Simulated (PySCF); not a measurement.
C₃H₉BN₂, SMILES C(=C)CB(N)N. Atoms are numbered in the order given.

```xyz
15

C      2.1842    -1.2984    -0.0461
C      1.5841    -0.1387     0.2602
C      0.5633     0.5721    -0.5752
B     -0.9384     0.3689    -0.0333
N     -1.2547    -0.8405     0.6331
N     -1.9049     1.3868    -0.2560
H      1.9993    -1.8031    -1.0008
H      2.8900    -1.7778     0.6381
H      1.8103     0.3203     1.2320
H      0.5998     0.1965    -1.6146
H      0.7949     1.6519    -0.6196
H     -2.1710    -1.0926     0.9833
H     -0.5410    -1.5429     0.7950
H     -2.8797     1.3180     0.0129
H     -1.6829     2.2509    -0.7338
```
Charge 0, spin multiplicity 1.

Geometry: TPSSh-D3(BJ)/def2-SVP. This is a generated structure with no PubChem entry under its InChIKey; it may be hypothetical. One conformer was computed; it need not be the lowest.

Method: ωB97X/def2-TZVP (PySCF).

ESP charges are fitted to the potential on shells at 1.4 to 2.0 van der Waals radii. Atomic charges (e):

| atom | meta-Löwdin | ESP fit | Mulliken |
|---|---|---|---|
| C1 | -0.30 | -0.63 | -0.32 |
| C2 | -0.07 | 0.07 | -0.13 |
| C3 | -0.32 | -0.49 | -0.31 |
| B4 | 0.23 | 0.92 | 0.37 |
| N5 | -0.51 | -1.20 | -0.57 |
| N6 | -0.51 | -1.25 | -0.58 |
| H7 | 0.11 | 0.23 | 0.12 |
| H8 | 0.11 | 0.20 | 0.13 |
| H9 | 0.11 | 0.11 | 0.13 |
| H10 | 0.12 | 0.14 | 0.12 |
| H11 | 0.11 | 0.13 | 0.11 |
| H12 | 0.23 | 0.45 | 0.22 |
| H13 | 0.24 | 0.42 | 0.25 |
| H14 | 0.23 | 0.46 | 0.23 |
| H15 | 0.23 | 0.43 | 0.24 |

Computed Mayer and Wiberg (Löwdin basis) orders of the bonds:
| bond | Mayer | Wiberg |
|---|---|---|
| C1–C2 | 1.92 | 2.16 |
| C2–C3 | 0.97 | 1.22 |
| C3–B4 | 0.96 | 1.12 |
| B4–N5 | 1.26 | 1.76 |
| B4–N6 | 1.24 | 1.75 |
| C1–H7 | 0.97 | 0.89 |
| C1–H8 | 0.98 | 0.90 |
| C2–H9 | 0.96 | 0.83 |
| C3–H10 | 0.96 | 0.80 |
| C3–H11 | 0.97 | 0.81 |
| N5–H12 | 0.93 | 0.91 |
| N5–H13 | 0.91 | 0.89 |
| N6–H14 | 0.92 | 0.91 |
| N6–H15 | 0.92 | 0.91 |
